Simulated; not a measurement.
All-electron atom: Tl2+ in [Xe] 4f14 5d10 6s1. Calculated with a radial shooting solver on a logarithmic mesh with Libxc functionals: non-relativistic Kohn-Sham, PBE, spin-polarised, spherical densities, point nucleus; open shells are filled with parallel spins first (spin-orbit coupling, left out, can overturn this in heavy ions); relativity is left out, which matters for an element this heavy.

Unscreened Slater integrals over Kohn-Sham orbitals (eV). They are taken over the spin-up orbitals.

integral,value
"F0(6s,6s)",9.6575
"F0(6s,5d)",11.613
"G2(6s,5d)",1.8556
"F0(6s,5p)",11.990
"G1(6s,5p)",0.76605
"F0(6s,5s)",12.082
"G0(6s,5s)",0.50106
"F0(5d,5d)",18.308
"F2(5d,5d)",9.5328
"F4(5d,5d)",6.3426
"F0(5d,5p)",20.336
"F2(5d,5p)",10.380
"G1(5d,5p)",12.895
"G3(5d,5p)",8.0063
"F0(5d,5s)",20.869
"G2(5d,5s)",9.5023
"F0(5p,5p)",23.285
"F2(5p,5p)",12.572
"F0(5p,5s)",24.126
"G1(5p,5s)",16.711
"F0(5s,5s)",25.084

The run behind this needed 0.32 s (wall time) on one thread (processor not recorded).
